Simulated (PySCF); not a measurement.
Coordinates in bohr (charge 0 multiplicity 1):
```
Ac   -1.5911    0.0000   -1.1789
O    -4.7572    0.0000    0.7432
I     3.4476    0.0000    2.0161
```

All numbers come from B3LYP in PySCF with Ac Stuttgart RSC 1997 with ECP60, O def2-SVP, I def2-SVP with ECP28; scalar-relativistic core potentials, no spin–orbit coupling; density-fitted integrals.

This geometry of AcOI is a stationary point at this level.

What is the point group?

Cs.

Is it a minimum?

Yes: all harmonic wavenumbers are real.

Which band is strongest in the infrared?

767 cm⁻¹ (a'), 204 km/mol.

Give the atomic charges and bond orders.


```tsv
atom	Mulliken	Löwdin	polar tensor	Mayer order to Ac1
Ac1	0.75	0.13	1.75	–
O2	-0.41	-0.27	-1.07	2.39
I3	-0.34	0.13	-0.68	1.17
```

Give the ideal-gas entropy at 298.15 K and 1 bar by parts.

translation 182.6, rotation 120.8, vibration 28.2, spin 0.0; total 331.5 J/(mol K).

Other isomers or separated fragments may lie lower. Spin–orbit coupling, left out here, can matter for elements this heavy.

The PySCF run behind this (3 atoms in its input) took 2 min (wall time) on 4 threads (processor not recorded).
